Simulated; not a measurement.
Start from `N#CCOCF` and change one atom or group to get `FCOCC(F)F`.

PBE0-D4/def2-TZVP geometries, multiplicity 1. Each molecule was computed in one conformer, which needn't be the lowest.

```json
{"property": "HOMO energy (ωB97M-V/def2-TZVPP) / eV", "`N#CCOCF`": "-11.61"}
{"property": "LUMO energy (ωB97M-V/def2-TZVPP) / eV", "`N#CCOCF`": "1.98"}
{"property": "HOMO–LUMO gap (PBE/def2-TZVPP) / eV", "`N#CCOCF`": "6.37"}
{"property": "HOMO–LUMO gap (ωB97M-V/def2-TZVPP) / eV", "`N#CCOCF`": "13.59"}
{"property": "LUMO energy (PBE0/def2-TZVPP) / eV", "`N#CCOCF`": "-0.12"}
{"property": "HOMO energy (PBE/def2-TZVPP) / eV", "`N#CCOCF`": "-7.61"}
```

(1) Give the same properties after the change, and the shifts. (An estimate is asked.)

## Answers

(1) The calculation gave: 
| property | `FCOCC(F)F` | shift |
| --- | --- | --- |
| HOMO energy (ωB97M-V/def2-TZVPP) / eV | -11.18 | 0.43 |
| LUMO energy (ωB97M-V/def2-TZVPP) / eV | 3.03 | 1.05 |
| HOMO–LUMO gap (PBE/def2-TZVPP) / eV | 7.66 | 1.29 |
| HOMO–LUMO gap (ωB97M-V/def2-TZVPP) / eV | 14.21 | 0.62 |
| LUMO energy (PBE0/def2-TZVPP) / eV | 1.52 | 1.64 |
| HOMO energy (PBE/def2-TZVPP) / eV | -7.09 | 0.52 |

With PBE0 the HOMO rises by 0.46 eV and the LUMO rises by 1.64 eV, so the gap widens by about 1.18 eV. PBE moves the HOMO by 0.52 eV and ωB97M-V by 0.43 eV.

Positive LUMOs are unbound, so they and the gaps depend on the basis.

Wall-clock times of runs on species here (10 to 12 atoms): PBE0-D4/def2-TZVPP single point (2 runs), 1.8 to 2.1 s each on 2 to 4 threads, plus one NVIDIA H100 GPU for one of the runs; PBE0-D4/def2-TZVP relaxation (2 runs), 15 to 20 s each on 2 to 4 threads, plus one NVIDIA H100 GPU for one of the runs. They ran on AMD EPYC 7R13 or Arm Neoverse V2. The hosts and some GPUs were shared, so the times are rough. The program was a development build.
